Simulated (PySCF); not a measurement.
# Polarisability and C₆ of Rn (radon, neutral)

[Rn], closed-shell 1S. Calculation: PySCF 2.14, in ANO-RCC-VTZP (8s7p5d3f2g, 93 functions); the spin-free X2C one-electron Hamiltonian (Gaussian nucleus). Coupled (time-dependent) response in atomic units; α is the mean over directions. The basis has no added diffuse functions, which lowers α and C₆.

```csv
method,mean α (bohr³),C₆ (like pair),S(−4)
TPSSh,22.03,280.1,44.43
```

S(−4) is the Cauchy moment in α(ω) = α(0) + S(−4) ω² + …

Reference α: 35 ± 2 bohr³ (recommended; Schwerdtfeger and Nagle, table of static dipole polarizabilities (2023 update)). Published C₆: 408.0 (Gould and Bucko (2016)).

α(iu) at TPSSh:

| u (hartree) | α(iu) (bohr³) |
| --- | --- |
| 0 | 22.03 |
| 0.0500 | 21.92 |
| 0.100 | 21.60 |
| 0.200 | 20.41 |
| 0.300 | 18.73 |
| 0.500 | 14.97 |
| 0.750 | 10.98 |
| 1.00 | 8.185 |
| 1.50 | 5.001 |
| 2.00 | 3.403 |
| 3.00 | 1.910 |
| 5.00 | 0.8662 |

Spin-orbit coupling, which splits the p, d and f shells strongly at this Z, is absent.
